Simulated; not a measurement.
The gradient vanishes at this geometry of [WCl5]+ (point group D3h).

```xyz
6

W      0.0000     0.0000     0.0000
Cl     1.8628    -0.3967    -1.1247
Cl     0.9051    -0.9568     1.8365
Cl    -0.9062     0.9549    -1.8370
Cl    -1.6239    -1.5019     0.0191
Cl    -0.2378     1.9005     1.1061
```
Charge +1, spin multiplicity 1.

A frequency calculation with r2SCAN/def2-TZVP with def2 ECPs, unrestricted follows. What does it show?

Minimum. Vibrational wavenumbers (cm⁻¹): 66, 66, 155, 155, 188, 214 (the lowest ones). No other multiplicity that converged ends lower. At this point <S²> = 0.00. Spin–orbit coupling is left out, which matters for heavy atoms.
